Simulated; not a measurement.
An input meant for trans-Mn(NH3)2(malonaldehydate)2 (C₆H₁₂MnN₂O₄) (charge 0, sextet; atoms displaced at random, 0.08 Å in each coordinate; with a point charge).

```yaml
crystal:
  periodic: [false, false, false]
  atoms:
    - {symbol: C, position_ang: [2.669864, 1.018621, -0.068409]}
    - {symbol: C, position_ang: [2.482557, 2.356598, -0.275672]}
    - {symbol: C, position_ang: [0.948295, 2.767130, -0.034271]}
    - {symbol: C, position_ang: [-2.930374, -1.046642, -0.120914]}
    - {symbol: C, position_ang: [-2.404383, -2.283931, -0.133018]}
    - {symbol: C, position_ang: [-1.066918, -2.774292, -0.148782]}
    - {symbol: Mn, position_ang: [0.027554, -0.005019, 0.280024]}
    - {symbol: N, position_ang: [-0.254967, -0.010260, 2.470499]}
    - {symbol: N, position_ang: [0.215646, 0.235878, -2.057238]}
    - {symbol: O, position_ang: [2.044656, 0.030843, 0.315758]}
    - {symbol: O, position_ang: [0.116205, 2.068249, 0.418943]}
    - {symbol: O, position_ang: [-2.120543, 0.028783, 0.046835]}
    - {symbol: O, position_ang: [-0.065790, -2.224963, 0.048890]}
    - {symbol: H, position_ang: [-0.579433, -0.475117, 3.103320]}
    - {symbol: H, position_ang: [-0.318256, 0.964475, 2.690230]}
    - {symbol: H, position_ang: [1.081823, -0.362706, 2.739501]}
    - {symbol: H, position_ang: [0.857655, 0.971551, -2.251938]}
    - {symbol: H, position_ang: [-0.630297, 0.721352, -2.605698]}
    - {symbol: H, position_ang: [0.470897, -0.690200, -2.521379]}
    - {symbol: H, position_ang: [3.913050, 0.966379, -0.118921]}
    - {symbol: H, position_ang: [3.131075, 3.053206, -0.793616]}
    - {symbol: H, position_ang: [0.909332, 3.898211, -0.340000]}
    - {symbol: H, position_ang: [-4.050079, -0.897411, -0.208680]}
    - {symbol: H, position_ang: [-3.334270, -3.104742, -0.222743]}
    - {symbol: H, position_ang: [-1.085834, -4.012950, -0.077225]}
basis:
  gaussian: {orbitals: STO-3G, point_charges: [{charge: 1.00, position_ang: [6.800, 0.923, -0.937]}]}
total_charge: 3
magnetization: {spin_polarized: true, initial_magnetization: 0}
hamiltonian: {xc: {name: wB97X}}
output: {forces: true}
```

```sh
$ dft run in.yaml --threads 2 --pin off --events-out ev --progress --plain --max-ram 32768MiB --backend cuda --devices 0, --max-vram 18GiB
```

Output, abridged:

```
Functional definition: wB97X
1295 factors; integrals over basis functions are off by at most 4.8e-4 eV
411 factors; integrals over basis functions are off by at most 2.0e-6 eV
mean field evaluation 1: about -48126.2199 eV, gradient 1.1e2 eV
mean field evaluation 2: about -47539.9870 eV, gradient 2.3e2 eV
mean field evaluation 4: about -48133.1036 eV, gradient 1.1e2 eV
mean field evaluation 8: about -48151.7263 eV, gradient 1.1e2 eV
mean field evaluation 16: about -48295.6333 eV, gradient 2.3e0 eV
mean field evaluation 32: about -48299.9255 eV, gradient 4.3e-3 eV
mean field evaluation 64: about -48151.8526 eV, gradient 9.5e1 eV
mean field evaluation 96: about -48123.8943 eV, gradient 1.0e2 eV
mean field evaluation 128: about -48298.6045 eV, gradient 8.3e-6 eV
mean field evaluation 160: about -48300.4768 eV, gradient 1.6e0 eV
mean field evaluation 192: about -48299.9374 eV, gradient 3.8e0 eV
mean field evaluation 224: about -48300.5350 eV, gradient 1.2e0 eV
mean field evaluation 256: about -48300.5158 eV, gradient 3.2e-1 eV
mean field evaluation 288: about -48300.5219 eV, gradient 3.4e-2 eV
mean field -48300.55881179 eV, -1775.0127970386 hartree, gradient 1.1e-7 eV, S^2 2.928977; 13 other end points of the search recorded, 0 dependent functions left out
reference -48300.55877799 eV, -1775.0127957964 hartree; 58, 58 occupied and 32, 32 virtual orbitals, 1295 factors
Total energy: -48300.55877799 eV, -1775.0127957964 hartree
Atom 0 at     2.669864     1.018621    -0.068409 Å, force    11.197831     0.857131    -1.080382 eV/Å
Atom 1 at     2.482557     2.356598    -0.275672 Å, force    -6.482923     2.295526    -0.077025 eV/Å
Atom 2 at     0.948295     2.767130    -0.034271 Å, force     9.165213     8.873995    -3.967035 eV/Å
Atom 3 at    -2.930374    -1.046642    -0.120914 Å, force    -0.300055     5.143457     0.545919 eV/Å
Atom 4 at    -2.404383    -2.283931    -0.133018 Å, force    -6.116672    -5.767507    -1.229371 eV/Å
Atom 5 at    -1.066918    -2.774292    -0.148782 Å, force    -8.548440   -12.101202    -0.250845 eV/Å
Atom 6 at     0.027554    -0.005019     0.280024 Å, force    -2.407662    -1.355651    -0.646955 eV/Å
Atom 7 at    -0.254967    -0.010260     2.470499 Å, force    15.752178     5.883392   -15.418010 eV/Å
Atom 8 at     0.215646     0.235878    -2.057238 Å, force    -4.528274    -0.627524     2.231447 eV/Å
Atom 9 at     2.044656     0.030843     0.315758 Å, force    -5.289597    -3.741610     1.416659 eV/Å
Atom 10 at     0.116205     2.068249     0.418943 Å, force    -6.372849    -6.489659     2.711532 eV/Å
Atom 11 at    -2.120543     0.028783     0.046835 Å, force     1.263161    -0.185265    -0.030331 eV/Å
Atom 12 at    -0.065790    -2.224963     0.048890 Å, force    11.507516     9.157593     1.880826 eV/Å
Atom 13 at    -0.579433    -0.475117     3.103320 Å, force    -8.190242   -10.230162    12.943614 eV/Å
Atom 14 at    -0.318256     0.964475     2.690230 Å, force    -0.219554     2.536108     1.388874 eV/Å
Atom 15 at     1.081823    -0.362706     2.739501 Å, force    -6.324671     2.086830    -0.790915 eV/Å
Atom 16 at     0.857655     0.971551    -2.251938 Å, force     3.155960     1.358281    -0.942063 eV/Å
Atom 17 at    -0.630297     0.721352    -2.605698 Å, force     1.193214    -2.187346     1.338982 eV/Å
Atom 18 at     0.470897    -0.690200    -2.521379 Å, force    -0.006132     1.113883    -0.311909 eV/Å
Atom 19 at     3.913050     0.966379    -0.118921 Å, force    -3.368968    -1.249366     0.326919 eV/Å
Atom 20 at     3.131075     3.053206    -0.793616 Å, force     0.813106     0.545547    -0.208323 eV/Å
Atom 21 at     0.909332     3.898211    -0.340000 Å, force    -1.291193    -1.381327     0.710842 eV/Å
Atom 22 at    -4.050079    -0.897411    -0.208680 Å, force     0.688975     0.331015     0.093691 eV/Å
Atom 23 at    -3.334270    -3.104742    -0.222743 Å, force     3.386276     2.055595     0.297464 eV/Å
Atom 24 at    -1.085834    -4.012950    -0.077225 Å, force     0.346164     3.135743    -0.785772 eV/Å
Dipole moment:    -0.150129     0.269803    -0.242912 e Å
```

In this input the charge is far from what the species holds (3 typed, 0 meant). The run converged. The result belongs to that input, not to the species as meant.

The unrestricted singlet has broken spin symmetry (⟨S²⟩ up to 2.93).

Time and hardware: the run behind this (25 atoms in its input) took 59 s on one NVIDIA H100 GPU, with 2 threads of AMD EPYC 7R13. The host and GPU were shared with other jobs. The program was a development build.
